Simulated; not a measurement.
Reactions of CH₇GeNSi, SMILES `C=N[SiH2][GeH3]`.

Calculated with an electronic-structure code (gas phase, PBE0-D4/def2-TZVP geometries, no zero-point term in ΔE). CCSD(T)/CBS adds triple-zeta CCSD(T) − MP2 to the extrapolated MP2 energy (def2 sets, frozen cores). This one scheme is used for every species. For Ga, Ge outer-core shells are correlated without core-valence functions, which leaves a few kJ/mol of doubt a bond. Scalar relativity is left out up to krypton. One conformer a species, not always the lowest.

```csv
reaction,CCSD/CBS(def2) (kJ/mol),CCSD(T)/CBS(def2) (kJ/mol)
`C=N[SiH2][GeH3]` → `C=[N][GeH3]` + `[SiH2]`,283,287
`C=N[SiH2][GeH3]` + `CC(=N)F` → `C=N[SiH2]F` + `C[C](=N)[GeH3]`,-147,-146
`C=N[SiH2][GeH3]` → `N[CH]1[SiH2][GeH2]1`,105,101
`C=N[SiH2][GeH3]` + `[BH2][GaH][CH3]` → `B[SiH2][GeH3]` + `C=[N][GaH][CH3]`,0,-3
`C=N[SiH2][GeH3]` + `C#CNC` → `C#[C][GeH3]` + `C=N[SiH2]NC`,-113,-112
`C=N[SiH2][GeH3]` + `[NH2][AlH2]` → `[AlH2][NH][SiH2][GeH3]` + `C=N`,-18,-18
`C=N[SiH2][GeH3]` + `N[SiH3]` → `C=N[SiH2]N[SiH3]` + GeH₄,-57,-56
`C=N[SiH2][GeH3]` + `BOC=C` → `BO[SiH2][GeH3]` + `C=CN=C`,-82,-82
`C=N[SiH2][GeH3]` + `[SiH3]S` → `S[SiH2][SiH2][GeH3]` + `C=N`,22,20
`C=N[SiH2][GeH3]` → `[SiH3]/N=[CH]\[GeH3]`,44,42
```

Largest T1 diagnostic: 0.015, for `C=[N][GaH][CH3]`.

Wall-clock times of runs on species here (3 to 13 atoms): PBE0-D4/def2-TZVP relaxation (25 runs), 1.3 to 82 s each; PBE0-D4/def2-TZVP vibrational analysis (18 runs), 0.9 s to 3.5 min each. They ran on 2 to 4 threads of various AMD EPYC, Arm Neoverse and Intel Xeon processors (where recorded). Some hosts were shared, so the times are rough. The program was a development build.
